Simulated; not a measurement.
Two isomers of CH5BClFOSi: A = `FCB(Cl)O[SiH3]`, B = `OCB(F)[SiH2]Cl`.

Gas-phase electronic energies from the program, PBE0-D4/def2-TZVP geometries. CCSD(T)/CBS adds triple-zeta CCSD(T) − MP2 to the extrapolated MP2 energy (def2 sets, frozen cores). Functionals use def2-TZVPP. B3LYP here is the variant with VWN-RPA as its local correlation; programs differ in this. Each species was taken in one conformer, which may not be the lowest.

A:

Z-matrix (Å, degrees):
```
C
B 1 1.572
F 1 1.382 2 112.8
H 1 1.098 2 110.1 3 121.5
H 1 1.098 2 110.1 3 -121.5
O 2 1.332 1 122.8 3 -0.1
Cl 2 1.780 1 116.4 3 179.9
Si 6 1.666 2 133.8 1 -180.0
H 8 1.482 6 109.6 2 60.4
H 8 1.482 6 109.5 2 -60.9
H 8 1.479 6 105.9 2 179.8
```

B:

Z-matrix (Å, degrees):
```
C
B 1 1.565
O 1 1.415 2 115.8
H 1 1.104 2 109.3 3 -127.9
H 1 1.099 2 107.7 3 119.3
Si 2 2.044 1 122.3 3 8.0
F 2 1.326 1 118.2 3 -173.4
H 3 0.962 1 108.8 2 -57.6
Cl 6 2.083 2 105.3 1 48.3
H 6 1.484 2 114.3 1 165.1
H 6 1.484 2 113.2 1 -68.9
```

**Question.** Which is lower in electronic energy at CCSD(T)/CBS, and by how much? (Best estimate.)

**Answer.** The calculation gave: A, by 26.3 kcal/mol.

**Question.** Give E(B) − E(A) in kcal/mol with HF/def2-TZVPP, r2SCAN-D4, B3LYP, CCSD(T)/def2-TZVPP, PBE0-D4, CCSD/def2-TZVPP, B2PLYP. (Estimate.)

**Answer.** The calculation gave: HF/def2-TZVPP 31.4, r2SCAN-D4 26.1, B3LYP 27.0, CCSD(T)/def2-TZVPP 26.9, PBE0-D4 23.4, CCSD/def2-TZVPP 27.3, B2PLYP 27.7. None reverses the order clearly.

Largest T1 diagnostic: 0.012.

In def2-TZVPP, CCSD(T) changes the Hartree–Fock value by −4.5 kcal/mol (the triples alone add −0.4 kcal/mol) and MP2 changes it by −3.3 kcal/mol. From PBE to PBE0 (25 % exact exchange), in def2-TZVPP and without D4, E(B) − E(A) moves by +1.4 kcal/mol.

Wall-clock times of runs on species here (11 atoms): PBE0-D4/def2-TZVPP single point (2 runs), 3.2 to 4.4 s each; r2SCAN-D4/def2-TZVPP single point (2 runs), 4.9 to 6.5 s each; PBE0-D4/def2-TZVP relaxation (2 runs), 33 to 80 s each; PBE0-D4/def2-TZVP vibrational analysis, 3.3 min; CCSD(T)/def2-TZVPP single point (2 runs), 3.9 to 5.4 min each. They ran on 4 threads of Arm Neoverse V1 or Arm Neoverse V2 (where recorded). Some hosts were shared, so the times are rough. The program was a development build.
